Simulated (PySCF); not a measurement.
Molecule: SMILES C=[N][GeH2][GeH2][SiH3], CH9Ge2NSi.

Geometry (Å), atoms numbered from 1 in this order:
```xyz
14

C     2.239   -1.343    0.056
N     2.229   -0.587   -0.937
Ge    1.041    0.785   -1.250
Ge   -0.658    1.112    0.443
Si   -2.419   -0.428    0.648
H     1.531   -1.288    0.897
H     2.992   -2.125    0.131
H     1.975    1.943   -1.522
H     0.512    0.409   -2.617
H     0.087    1.282    1.758
H    -1.155    2.532    0.265
H    -1.881   -1.758    0.948
H    -3.324   -0.035    1.727
H    -3.170   -0.499   -0.605
```

Frames of a GFN2-xTB Langevin trajectory at 600 K; GIAO PBE0/pcSseg-1 shieldings in PySCF 2.14, gas phase, non-relativistic; equivalent atoms averaged within each frame.

δ = σ(ref) − σ, references computed at the same level: TMS for $^{13}$C (186.93 ppm) and $^{29}$Si (349.16 ppm) and $^{1}$H (31.72 ppm); $^{15}$N (267.73 ppm) vs NH3; $^{73}$Ge (1330.96 ppm) vs GeMe4. The references are static minima.

How do the shifts (ppm) fluctuate along the trajectory?

Answers


```tsv
time (fs)	C1	N2	Ge3	Ge4	Si5	H6	H7	H8/H9	H10/H11	H12/H13/H14
250	186.7	496.1	-99	-315	-121.2	9.87	9.74	4.49	4.35	3.76
425	185.7	471.4	-62	-383	-116.8	9.34	9.27	4.93	4.74	4.24
625	176.4	423.9	-155	-355	-113.1	8.53	8.54	6.26	4.50	4.33
800	192.1	526.1	-94	-359	-101.0	9.24	10.37	6.44	4.30	4.33
1000	176.6	415.5	-153	-337	-96.8	9.73	9.74	5.68	2.46	5.12
mean of frames	183.5	466.6	-112	-350	-109.8	9.34	9.53	5.56	4.07	4.35
standard deviation	6.9	47.1	40	26	10.5	0.52	0.68	0.84	0.92	0.49
```

5 frames give an uncertainty of the mean of about the standard deviation over 2.2 at best, since frames this close in time may not be independent; classical motion lacks zero-point vibration, and the reference would need the same averaging.

Timing: 5 timed runs behind this (PBE0/pcSseg-1 NMR shielding; inputs of 14 atoms) took 26 s of wall time each, on one thread of Intel Xeon Platinum 8488C. The hosts were shared, so the times are rough.
